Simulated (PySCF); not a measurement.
The same groups moved round the core (benzothiophene ethynyl+boryl). All species are isolated molecules in the gas phase. One relaxed conformer stands for each flexible species; it need not be the lowest. Strings in code marks are SMILES.

The four lowest singlet excitations (Tamm–Dancoff). These are ωB97X-D3(BJ)/def2-TZVP // PBE0-D3(BJ)/def2-SVP (PySCF) values and carry that method's errors. Excitations are Tamm–Dancoff values on a coarser integration grid. The basis has no diffuse functions, so Rydberg states are missing or too high.

```json
[
 {"state": "S1", "energy (eV)": "4.13", "wavelength (nm)": "300", "oscillator strength": "0.294"},
 {"state": "S2", "energy (eV)": "4.40", "wavelength (nm)": "282", "oscillator strength": "0.052"},
 {"state": "S3", "energy (eV)": "5.37", "wavelength (nm)": "231", "oscillator strength": "0.000"},
 {"state": "S4", "energy (eV)": "5.48", "wavelength (nm)": "226", "oscillator strength": "0.399"}
]
```

Problem. Identify which member gives these states.
A) `Bc1cc(C#C)c2sccc2c1`
B) `Bc1ccc(C#C)c2ccsc12`
C) `Bc1c(C#C)sc2ccccc12`
D) `Bc1cc2sccc2cc1C#C`

Solution. B, `Bc1ccc(C#C)c2ccsc12`
